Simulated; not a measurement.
Results of a calculation; reference values are marked as such.
Ra+, 87 electrons, occupied as [Rn] 7s1 (the NIST ground configuration). Level of theory: non-relativistic Kohn-Sham, LDA (Slater exchange, Perdew-Wang correlation), spin-unpolarised, spherical densities, point nucleus; relativity is left out, which matters for an element this heavy (a radial shooting solver on a logarithmic mesh with Libxc functionals).

Unscreened Slater integrals over Kohn-Sham orbitals (cm^-1). Empty in this configuration: 6d.

\begin{tabular}{lr}
integral & value \\ \hline
F0(7s,7s) & 42279 \\
F0(7s,6p) & 51827 \\
G1(7s,6p) & 4091.8 \\
F0(7s,6s) & 52601 \\
G0(7s,6s) & 2340.2 \\
F0(7s,5d) & 55187 \\
G2(7s,5d) & 1640.1 \\
F0(7s,6d) & 47977 \\
G2(7s,6d) & 14842 \\
F0(6p,6p) & 92624 \\
F2(6p,6p) & 50618 \\
F0(6p,6s) & 98250 \\
G1(6p,6s) & 66867 \\
F0(6p,5d) & 113990 \\
F2(6p,5d) & 35771 \\
G1(6p,5d) & 9942.5 \\
G3(6p,5d) & 9668.4 \\
F0(6p,6d) & 71289 \\
F2(6p,6d) & 33540 \\
G1(6p,6d) & 37030 \\
G3(6p,6d) & 23064 \\
F0(6s,6s) & 105380 \\
F0(6s,5d) & 126980 \\
G2(6s,5d) & 15193 \\
F0(6s,6d) & 73412 \\
G2(6s,6d) & 22873 \\
F0(5d,5d) & 200350 \\
F2(5d,5d) & 106300 \\
F4(5d,5d) & 72180 \\
F0(5d,6d) & 78783 \\
F2(5d,6d) & 15699 \\
F4(5d,6d) & 6430.4 \\
G0(5d,6d) & 2758.5 \\
G2(5d,6d) & 3579.3 \\
G4(5d,6d) & 3039.7 \\
F0(6d,6d) & 60711 \\
F2(6d,6d) & 31895 \\
F4(6d,6d) & 21096 \\
\end{tabular}

Time and hardware: the run behind this took 0.19 s on one thread (processor not recorded).
